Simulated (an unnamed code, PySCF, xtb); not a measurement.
Energy difference 2 R1 → P1 + P2, each structure at its B3LYP-D3(BJ)/def2-SVP stationary point, reached from a drawn start (curvature not checked).
R1, B3H6N3 (SMILES B1NBNBN1) (charge 0, multiplicity 1, Z-matrix in Å and degrees):
```
N
H 1 1.0130
B 1 1.4294 2 118.63
B 1 1.4294 2 118.63 3 180.00
N 3 1.4294 1 117.26 2 180.00
H 5 1.0130 3 118.63 1 180.00
N 4 1.4294 1 117.26 2 180.00
H 7 1.0130 4 118.63 1 180.00
B 5 1.4294 6 118.63 3 180.00
H 3 1.2072 1 121.37 2 0.00
H 4 1.2072 1 121.37 2 0.00
H 9 1.2072 5 121.37 6 0.00
```
P1, B6H10N6 (SMILES B1NBN(B2NBNBN2)BN1) (charge 0, multiplicity 1):
```xyz
22

B     -0.7282     0.0000     0.0000
N     -1.4878     1.1979     0.2179
H     -0.9861     2.0640     0.3710
B     -2.9132     1.2304     0.2236
H     -3.5118     2.2630     0.4093
N     -3.6053     0.0000     0.0000
H     -4.6178     0.0000     0.0000
B     -2.9132    -1.2304    -0.2236
H     -3.5118    -2.2630    -0.4093
N     -1.4878    -1.1979    -0.2179
H     -0.9861    -2.0640    -0.3710
B      1.4865     1.0974     0.5726
H      0.9263     2.0410     1.0762
N      0.7464     0.0000     0.0000
B      1.4865    -1.0974    -0.5726
H      0.9263    -2.0410    -1.0762
N      2.9122    -1.0743    -0.5617
H      3.4067    -1.8554    -0.9759
B      3.6661     0.0000     0.0000
H      4.8722     0.0000     0.0000
N      2.9122     1.0743     0.5617
H      3.4067     1.8554     0.9759
```
P2: H2 (SMILES [H][H]), charge 0, multiplicity 1.

```tsv
level	reaction energy (meV)	minus MP2/CBS(cc-pVTZ, cc-pVQZ) + ΔCCSD(T)/cc-pVDZ
GFN1-xTB	163.3	576.9
GFN2-xTB	24.2	437.8
HF/cc-pVDZ	-134.5	279.1
SVWN5/def2-TZVPP	-464.3	-50.7
PBE-D3(BJ)/def2-TZVPP	-362.2	51.4
BLYP/def2-TZVPP	-153.2	260.4
BLYP-D3(BJ)/def2-TZVPP	-366.3	47.3
BLYP-D4/def2-TZVPP	-404.3	9.3
r2SCAN/def2-TZVPP	-365.1	48.4
B3LYP/def2-TZVPP	-192.1	221.5
B3LYP-D3(BJ)/def2-TZVPP	-369.6	44.0
B3LYP-D4/def2-TZVPP	-391.1	22.5
PBE0/def2-TZVPP	-268.3	145.3
PBE0-D3(BJ)/def2-TZVPP	-372.0	41.6
PBE0-D4/def2-TZVPP	-389.0	24.6
wB97X-V/def2-TZVPP	-362.6	51.0
MP2/cc-pVDZ	-458.4	-44.9
MP2/cc-pVTZ	-497.3	-83.7
CCSD(T)/cc-pVDZ	-391.0	22.6
MP2/CBS(cc-pVTZ, cc-pVQZ) + ΔCCSD(T)/cc-pVDZ	-413.6	0.0
```

 The comparison column counts from a level with limits of its own.

P less R. No zero-point or thermal terms. One arrangement of each flexible species, with no search for the lowest.

Correlated levels freeze the cores. CBS: X⁻³ extrapolation of the correlation energy, Hartree–Fock from the larger set.

Programs: the unnamed code with Gaussian orbitals; PySCF for the D3/D4 terms; xtb for the GFN methods. All values are computed, each at the level named.
